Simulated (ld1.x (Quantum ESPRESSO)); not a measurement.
## Scattering properties, TM potential for tin (Sn)

| Item | Value |
| --- | --- |
| Element | tin |
| Generator | ld1.x (Quantum ESPRESSO) 7.5 |
| Type | norm-conserving Troullier–Martins (Kleinman–Bylander form) |
| Functional | PBEsol |
| Relativity | scalar-relativistic |
| Frozen core | [Kr] 4d10 |
| Valence charge | 4 |
| Reference configuration | 5s1 5p3 |
| Partial waves | 5s (bound): rc 1.95 bohr; 5p (bound): rc 2.20 bohr |
| Local potential | all-electron potential smoothed inside 1.60 bohr (lloc = -1) |
| Core correction | Bessel-smoothed model core, default radius (core density twice the valence density) |

The phase is arctan(r·u′/u) with u = r·R(r), unwrapped; energies in Ry, scanned from -3 to 5 Ry. A pole is an energy at which the radial function vanishes at the test radius. The pseudo phase is shifted by a multiple of π to meet the all-electron one at the reference energy, and phase errors are pseudo minus all-electron; the curves can meet again beyond the range given. Levels narrower than the energy grid can be missing from the lists of poles.

```
channel  radius (bohr)  reference energy (Ry)  poles, all-electron  poles, pseudo  unbroken range about the reference energy with phases within 0.05 rad  phase error 1 Ry above the reference energy (rad)
      s           2.38                  -0.84                 1.24           1.21                                                              below 3.7                                             -0.001
      p           2.38                  -0.32                 2.71     0.91, 3.34                                                              below 0.3                                             -0.121
```

Note: ghost states, extra bound levels that the all-electron valence spectrum of the same l lacks: s at -63.9 eV, d at -4.7 eV. A true bound ghost makes a file unfit for plane-wave use.

Phases in the s channel:

| E (Ry) | all-electron | pseudo |
| --- | --- | --- |
| -3.00 | 1.218 | 1.219 |
| -2.52 | 1.143 | 1.144 |
| -2.04 | 1.007 | 1.007 |
| -1.56 | 0.693 | 0.693 |
| -1.08 | -0.136 | -0.136 |
| -0.60 | -0.977 | -0.977 |
| -0.12 | -1.300 | -1.300 |
| 0.36 | -1.442 | -1.444 |
| 0.84 | -1.523 | -1.526 |
| 1.32 | -1.579 | -1.583 |
| 1.80 | -1.623 | -1.629 |
| 2.28 | -1.661 | -1.672 |
| 2.76 | -1.699 | -1.716 |
| 3.24 | -1.740 | -1.769 |
| 3.72 | -1.791 | -1.843 |
| 4.20 | -1.859 | -1.967 |
| 4.68 | -1.963 | -2.235 |

The run behind this took 2 s on one thread (processor not recorded).
